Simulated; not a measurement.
Program: an electronic-structure code.

input.yaml

```yaml
crystal:
  periodic: [false, false, false]
  atoms:
    - { symbol: Ge, position_ang: [0.317647, -0.018456, 0.074057] }
    - { symbol: Cl, position_ang: [0.67074, 0.036424, 2.194766] }
    - { symbol: H, position_ang: [1.671619, 0.04336, -0.637232] }
    - { symbol: Cl, position_ang: [-0.805949, 1.734248, -0.465236] }
    - { symbol: H, position_ang: [-0.538556, -1.248877, -0.235556] }
basis:
  gaussian: { orbitals: def2-SVP }
hamiltonian:
  xc: pbe0
neb:
  order_check: false
  images: 5
  f_tol: 0.05
  max_iterations: 8
  final_atoms:
    - { symbol: Ge, position_ang: [-0.24225755, -0.32468276, -0.87450857] }
    - { symbol: Cl, position_ang: [1.44422222, -0.167973, 1.39963041] }
    - { symbol: H, position_ang: [2.44125742, 0.40634165, 0.81533791] }
    - { symbol: Cl, position_ang: [-1.13868568, 1.68071237, -0.6036842] }
    - { symbol: H, position_ang: [-1.1890354, -1.04769927, 0.19402345] }
  initial_path:
    images:
      - { positions_ang: [[0.317647, -0.018456, 0.074057], [0.67074, 0.036424, 2.194766], [1.671619, 0.04336, -0.637232], [-0.805949, 1.734248, -0.465236], [-0.538556, -1.248877, -0.235556]] }
      - { positions_ang: [[0.21175066, -0.01226347, 0.04936733], [0.89752143, 0.02364543, 2.13237621], [1.69476218, 0.02914881, -0.36578835], [-0.88626453, 1.76019955, -0.55560841], [-0.60226873, -1.25403131, -0.32954778]] }
      - { positions_ang: [[0.10585431, -0.00607094, 0.02467767], [1.12430286, 0.01086685, 2.06998642], [1.71790535, 0.01493762, -0.09434471], [-0.96658007, 1.78615109, -0.64598082], [-0.66598146, -1.25918562, -0.42353956]] }
      - { positions_ang: [[-4.203e-05, 0.00012159, -1.2e-05], [1.35108428, -0.00191172, 2.00759664], [1.74104853, 0.00072643, 0.17709894], [-1.0468956, 1.81210264, -0.73635323], [-0.72969418, -1.26433994, -0.51753134]] }
      - { positions_ang: [[-0.08078054, -0.10814652, -0.29151086], [1.38213026, -0.05726548, 1.80494123], [1.97445149, 0.1359315, 0.38984526], [-1.07749229, 1.76830588, -0.69213022], [-0.88280792, -1.19212638, -0.28034641]] }
      - { positions_ang: [[-0.16151905, -0.21641464, -0.58300971], [1.41317624, -0.11261924, 1.60228582], [2.20785446, 0.27113658, 0.60259158], [-1.10808899, 1.72450913, -0.64790721], [-1.03592166, -1.11991282, -0.04316148]] }
      - { positions_ang: [[-0.24225755, -0.32468276, -0.87450857], [1.44422222, -0.167973, 1.39963041], [2.44125742, 0.40634165, 0.81533791], [-1.13868568, 1.68071237, -0.6036842], [-1.1890354, -1.04769927, 0.19402345]] }
  n_images: 5
```

Launched with:

```bash
$ dft run input.yaml --threads 2 --pin off --max-ram 3072MiB --backend cpu --events-out ev --progress --plain --runs-dir out
```

Problem. What does the program answer?

Solution. The input was rejected before any iteration.

```
Error: YAML parse error: error: line 33 column 3: unknown field `n_images`, expected one of images, spring, climbing, order_check, relax_end_points, f_tol, exx_force_gate, max_iterations, max_displacement, density_extrapolation, optimiser, initial_path, freeze_fraction, magnetization_jump, magnetization_bend, levels_near_fermi, parallel_images, constraints, final_atoms
  --> <input>:33:3
   |
31 |       - { positions_ang: [[-0.16151905, -0.21641464, -0.58300971], …
32 |       - { positions_ang: [[-0.24225755, -0.32468276, -0.87450857], …
33 |   n_images: 5
   |   ^ unknown field `n_images`, expected one of images, spring, climbing, order_check, relax_end_points, f_tol, exx_force_gate, max_iterations, max_displacement, density_extrapolation, optimiser, initial_path, freeze_fraction, magnetization_jump, magnetization_bend, levels_near_fermi, parallel_images, constraints, final_atoms
```

The PBE0/def2-SVP path search behind this (5 atoms in its input) lasted 0.02 s of wall time on 2 threads of Arm Neoverse V2. The host was shared, and the program was a development build.
